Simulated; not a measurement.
Species: the calcium ion Ca+. Configuration: [Ne] 3s1 3p6 4s1 4f1 (not the ground configuration). All-electron calculation, scalar-relativistic Kohn-Sham, TASK exchange with Perdew-Wang LDA correlation, spin-polarised, spherical densities, finite nucleus; open shells are filled with parallel spins first; meta-GGA in the generalised Kohn-Sham scheme; Fermi nuclear charge, rms radius 3.4776 fm. Program: a radial shooting solver on a logarithmic mesh with Libxc functionals.

Unscreened Slater integrals over Kohn-Sham orbitals (cm^-1). They are taken over the spin-up orbitals.

| integral | value |
|---|---|
| F0(4f,4f) | 19353 |
| F2(4f,4f) | 11236 |
| F4(4f,4f) | 7657.7 |
| F6(4f,4f) | 5727.1 |
| F0(4f,4s) | 23644 |
| G3(4f,4s) | 847.16 |
| F0(4f,3p) | 23751 |
| F2(4f,3p) | 742.80 |
| G2(4f,3p) | 44.140 |
| G4(4f,3p) | 28.116 |
| F0(4f,3s) | 23752 |
| G3(4f,3s) | 22.926 |
| F0(4s,4s) | 63238 |
| F0(4s,3p) | 79465 |
| G1(4s,3p) | 6046.5 |
| F0(4s,3s) | 80064 |
| G0(4s,3s) | 4310.4 |
| F0(3p,3p) | 163980 |
| F2(3p,3p) | 83091 |
| F0(3p,3s) | 169290 |
| G1(3p,3s) | 113140 |
| F0(3s,3s) | 175190 |

Derived for the open shells (J is the average intra-shell exchange parameter used in DFT+U). 4f: F4/F2 = 0.682, F6/F2 = 0.510, J = (286 F2 + 195 F4 + 250 F6)/6435 = 953.9 cm^-1.

Time and hardware: the run behind this took 0.2 s of wall time on one thread (processor not recorded).
